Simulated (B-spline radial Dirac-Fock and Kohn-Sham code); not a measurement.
# Ionisation of each subshell: Md⁶⁺

System: mendelevium as Md⁶⁺ in the configuration [Rn] 5f9; nuclear rms radius 5.8921 fm (A = 258).

The run's input, task.json:

```json
{"items": [{
  "Z": 101,
  "q": 6,
  "cfg": [[1, 0, 2], [2, 0, 2], [2, 1, 6], [3, 0, 2], [3, 1, 6], [3, 2, 10], [4, 0, 2], [4, 1, 6], [4, 2, 10], [4, 3, 14], [5, 0, 2], [5, 1, 6], [5, 2, 10], [5, 3, 9], [6, 0, 2], [6, 1, 6]],
  "A": 258,
  "rrms": 5.8921,
  "do": ["binding"]
}]}
```

Launch: `python xray_run.py task.json out`

These are calculated numbers from a radial B-spline solver; the model is ΔSCF Dirac-Fock with Breit, self-energy and vacuum polarisation, finite nucleus, configuration average. Electron correlation is not included. Energies are counted from the vacuum level.

All terms are in eV, carry their sign (relaxation lowers the binding energy) and add up to the binding energy; ⟨r⟩ is the mean radius of the orbital in the initial state.

```
subshell  −ε (Koopmans)  relaxation    Gaunt  retardation  self-energy  vacuum polarisation  binding energy  ⟨r⟩ (bohr)
      1s       146762.7     -113.02  -741.33        72.31      -505.10               146.17        145621.7       0.012
      2s        28716.6      -66.92   -95.19         7.72       -88.46                25.15         28498.9       0.049
   2p1/2        27766.2      -73.58  -158.90        13.73       -12.38                 4.20         27539.3       0.039
   2p3/2        21602.5      -65.26   -94.95        23.92        -8.25                -0.70         21457.2       0.050
      3s         7620.4      -37.89   -19.73         1.69       -20.78                 5.99          7549.7       0.127
   3p1/2         7184.4      -39.79   -32.44         2.21        -3.48                 1.11          7112.0       0.119
   3p3/2         5717.3      -35.21   -18.83         5.00        -2.29                -0.22          5665.7       0.139
   3d3/2         5045.8      -39.33   -14.33         1.46         1.20                -0.25          4994.5       0.120
   3d5/2         4768.1      -37.91   -10.14         1.59         0.52                -0.23          4721.9       0.126
      4s         2159.0      -17.81    -4.81         0.42        -5.72                 1.66          2132.7       0.274
   4p1/2         1955.1      -18.11    -7.99         0.51        -0.85                 0.30          1929.0       0.271
   4p3/2         1550.4      -15.72    -4.15         1.25        -0.54                -0.08          1531.2       0.309
   4d3/2         1230.5      -16.22    -2.54         0.21         0.37                -0.08          1212.3       0.303
   4d5/2         1158.7      -15.56    -1.51         0.26         0.20                -0.08          1142.0       0.314
   4f5/2          737.3      -16.87    -0.12        -0.12         0.36                -0.06           720.5       0.296
   4f7/2          717.5      -16.50     0.35        -0.10         0.28                -0.06           701.5       0.302
      5s          585.3       -6.90    -1.15         0.09        -1.53                 0.45           576.3       0.559
   5p1/2          498.3       -6.63    -1.87         0.10        -0.18                 0.07           489.7       0.575
   5p3/2          392.8       -5.34    -0.86         0.30        -0.10                -0.03           386.8       0.652
   5d3/2          262.4       -4.66    -0.36         0.02         0.11                -0.02           257.5       0.710
   5d5/2          246.2       -4.32    -0.13         0.03         0.07                -0.02           241.9       0.735
      5f          100.0       -2.68     0.18        -0.04         0.07                -0.01           97.56       0.947
      6s          155.8       -1.14    -0.24         0.01        -0.35                 0.10           154.2       1.184
   6p1/2          124.6       -1.02    -0.36         0.01        -0.03                 0.01           123.3       1.272
   6p3/2          102.7       -0.64    -0.14         0.05        -0.01                -0.01           102.0       1.460
```

For the deepest level, K (1s), the Breit terms make up -0.459 % of the binding energy, QED -0.246 % and orbital relaxation -0.078 %.

Spin-orbit splittings: 2p 6082.1 eV, 3p 1446.3 eV, 3d 272.6 eV, 4p 397.8 eV, 4d 70.24 eV, 4f 19.02 eV, 5p 103.0 eV, 5d 15.62 eV.

Going to the tabulated ground configuration of the next ion removes an electron from O6,7 (5f), computed at 97.56 eV. NIST lists 96 ± 2 eV as the ionisation energy of this species (theoretical), -1.56 eV from the computed value, within the stated uncertainty.
